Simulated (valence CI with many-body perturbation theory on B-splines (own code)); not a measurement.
Forbidden lines of Mt²⁷⁺

Computed by relativistic CI+MBPT: four valence electrons over a frozen Dirac-Fock core [Xe] 4f14 5d10, a basis of 8 s, 8 p, 9 d, 9 f, 6 g, 3 h, 2 i functions for each j, with the one-electron correlation potential Σ1, the two-electron term Σ2, the three-electron term Σ3, Breit, model QED; selected CI, second order for the rest, scaled by the run's own slope (own B-spline code, finite nucleus).

No measured spectrum was set against this ion. As an estimate, large intervals hold to a few tenths of a per cent, small ones and those within an open d or f shell to about a per cent. Core correlation moves these levels by up to 19000 cm⁻¹, and in measured spectra 5 to 20 % of such shifts remained as error; rates that hang on mixing are uncertain with them. The start configuration was taken from a lighter ion of the sequence.

Lines 51 to 100 of 101 in falling wavelength, among levels below 15.471 eV, chosen from the decays that carry over 1 % of a level's rate. Wavelengths and rates use the calculated energies. S is in atomic units (e²a₀⁴ for E2 and M2, e²a₀⁶ for E3), for M1 in squared Bohr magnetons. Weak lines are less certain than strong ones. Lines between different terms over intervals too small for the method are left out, as are lines whose strength nearly cancels. Where a level lies close to another of its J and parity, the split of strength between their lines is uncertain. The highest levels of a list are the least certain.

Levels are named by their leading jj configuration (3d3/2^4 stands for four electrons in 3d with j = 3/2), which in mixed levels can hold well under half, so a name can repeat and another be missing. Letters in brackets count levels of one name in rising energy.

```
λ vac (Å)                       Upper                       Lower  Type   A (s⁻¹)  S (a.u.)
     2042       (5f5/2^2 5f7/2^2) J=4     (5f5/2^3 5f7/2) J=3 [a]    M1  1.17e+03  3.32e+00
     2029     (5f5/2^3 5f7/2) J=3 [c]     (5f5/2^3 5f7/2) J=2 [a]    M1  9.59e+02  2.08e+00
     2017  (5f5/2^2 5f7/2 6s) J=3 [c]        (5f5/2^3 6s) J=2 [b]    M1  1.11e+03  2.36e+00
     1955       (5f5/2^2 5f7/2^2) J=2     (5f5/2^3 5f7/2) J=3 [a]    M1  1.19e+03  1.64e+00
     1955  (5f5/2^2 5f7/2 6s) J=2 [b]        (5f5/2^3 6s) J=2 [a]    M1  8.05e+02  1.12e+00
     1892     (5f5/2^3 5f7/2) J=2 [b]               (5f5/2^4) J=2    M1  5.38e+02  6.75e-01
     1883  (5f5/2^2 5f7/2 6s) J=2 [c]        (5f5/2^3 6s) J=2 [b]    M1  5.32e+02  6.59e-01
     1880  (5f5/2^2 5f7/2 6s) J=3 [d]            (5f5/2^3 6s) J=3    M1  1.04e+03  1.79e+00
     1876  (5f5/2^2 5f7/2 6s) J=3 [b]        (5f5/2^3 6s) J=2 [a]    M1  1.46e+03  2.50e+00
     1846  (5f5/2^2 5f7/2 6s) J=1 [a]            (5f5/2^3 6s) J=1    M1  1.74e+03  1.22e+00
     1839      (5f5/2 5f7/2 6s^2) J=5          (5f5/2^2 6s^2) J=4    M1  2.26e+03  5.72e+00
     1825       (5f5/2^2 5f7/2^2) J=6     (5f5/2^3 5f7/2) J=5 [a]    M1  5.34e+03  1.56e+01
     1816  (5f5/2^2 5f7/2 6s) J=1 [b]        (5f5/2^3 6s) J=2 [b]    M1  2.82e+02  1.88e-01
     1806     (5f5/2^3 5f7/2) J=4 [a]               (5f5/2^4) J=4    M1  2.55e+03  5.01e+00
     1785  (5f5/2^2 5f7/2 6s) J=2 [b]            (5f5/2^3 6s) J=1    M1  3.05e+02  3.21e-01
     1771  (5f5/2^2 5f7/2 6s) J=5 [a]            (5f5/2^3 6s) J=4    M1  3.36e+03  7.62e+00
     1754     (5f5/2^3 5f7/2) J=5 [c]     (5f5/2^3 5f7/2) J=4 [a]    M1  5.46e+02  1.20e+00
     1752       (5f5/2^2 5f7/2^2) J=2     (5f5/2^3 5f7/2) J=1 [a]    M1  2.61e+03  2.60e+00
     1747      (5f5/2 5f7/2 6s^2) J=4          (5f5/2^2 6s^2) J=4    M1  5.06e+02  9.00e-01
     1741       (5f5/2^2 5f7/2^2) J=4     (5f5/2^3 5f7/2) J=4 [a]    M1  3.51e+03  6.17e+00
     1704  (5f5/2^2 5f7/2 6s) J=2 [d]            (5f5/2^3 6s) J=3    M1  8.33e+02  7.64e-01
     1663  (5f5/2^2 5f7/2 6s) J=3 [d]        (5f5/2^3 6s) J=2 [b]    M1  1.03e+03  1.22e+00
     1655       (5f5/2^2 5f7/2^2) J=5     (5f5/2^3 5f7/2) J=4 [a]    M1  2.43e+03  4.49e+00
     1653     (5f5/2^3 5f7/2) J=4 [b]          (5f5/2^2 6s^2) J=4    M1  3.32e+02  5.00e-01
     1633      (5f5/2 5f7/2 6s^2) J=2          (5f5/2^2 6s^2) J=2    M1  6.86e+02  5.53e-01
     1628  (5f5/2^2 5f7/2 6s) J=5 [b]            (5f5/2^3 6s) J=5    M1  1.99e+03  3.50e+00
     1620      (5f5/2 5f7/2^2 6s) J=7  (5f5/2^2 5f7/2 6s) J=6 [a]    M1  4.58e+03  1.08e+01
     1584  (5f5/2^2 5f7/2 6s) J=2 [c]        (5f5/2^3 6s) J=2 [a]    M1  5.02e+02  3.70e-01
     1573      (5f5/2^2 5f7/2 6s) J=0            (5f5/2^3 6s) J=1    M1  1.51e+03  2.18e-01
     1566     (5f5/2^3 5f7/2) J=3 [a]               (5f5/2^4) J=4    M1  6.58e+02  6.56e-01
     1537      (5f5/2 5f7/2^2 6s) J=6  (5f5/2^2 5f7/2 6s) J=5 [a]    M1  5.23e+03  9.15e+00
     1536  (5f5/2^2 5f7/2 6s) J=1 [b]        (5f5/2^3 6s) J=2 [a]    M1  6.93e+02  2.80e-01
     1524  (5f5/2^2 5f7/2 6s) J=2 [d]        (5f5/2^3 6s) J=2 [b]    M1  7.31e+02  4.80e-01
     1498     (5f5/2^3 5f7/2) J=3 [b]               (5f5/2^4) J=4    M1  3.91e+02  3.41e-01
     1480  (5f5/2^2 5f7/2 6s) J=4 [a]            (5f5/2^3 6s) J=4    M1  2.09e+03  2.26e+00
     1470  (5f5/2^2 5f7/2 6s) J=2 [c]            (5f5/2^3 6s) J=1    M1  8.70e+02  5.13e-01
     1430     (5f5/2^3 5f7/2) J=5 [c]     (5f5/2^3 5f7/2) J=5 [a]    M1  2.40e+02  2.86e-01
     1422       (5f5/2^2 5f7/2^2) J=4     (5f5/2^3 5f7/2) J=5 [a]    M1  1.29e+03  1.24e+00
     1420  (5f5/2^2 5f7/2 6s) J=6 [b]            (5f5/2^3 6s) J=5    M1  3.42e+02  4.73e-01
     1398  (5f5/2^2 5f7/2 6s) J=3 [a]            (5f5/2^3 6s) J=4    M1  1.94e+02  1.37e-01
     1369  (5f5/2^2 5f7/2 6s) J=5 [b]            (5f5/2^3 6s) J=4    M1  5.38e+02  5.63e-01
     1364       (5f5/2^2 5f7/2^2) J=5     (5f5/2^3 5f7/2) J=5 [a]    M1  7.43e+02  7.68e-01
     1334  (5f5/2^2 5f7/2 6s) J=4 [c]            (5f5/2^3 6s) J=5    M1  3.66e+02  2.90e-01
     1302     (5f5/2^3 5f7/2) J=1 [b]               (5f5/2^4) J=2    M1  1.91e+02  4.68e-02
     1286     (5f5/2^3 5f7/2) J=5 [b]               (5f5/2^4) J=4    M1  3.12e+02  2.71e-01
     1242  (5f5/2^2 5f7/2 6s) J=2 [d]            (5f5/2^3 6s) J=1    M1  7.87e+02  2.79e-01
     1218     (5f5/2^3 5f7/2) J=5 [c]          (5f5/2^2 6s^2) J=4    M1  2.21e+02  1.63e-01
     1208  (5f5/2^2 5f7/2 6s) J=4 [b]            (5f5/2^3 6s) J=4    M1  4.22e+02  2.48e-01
     1167  (5f5/2^2 5f7/2 6s) J=3 [b]            (5f5/2^3 6s) J=4    M1  3.41e+02  1.41e-01
     1149  (5f5/2^2 5f7/2 6s) J=6 [c]            (5f5/2^3 6s) J=5    M1  3.86e+01  2.82e-02
```

Run time: the run behind this took 7 min on one thread of Intel Xeon at 2.3 GHz. The host was shared, so the time is rough.
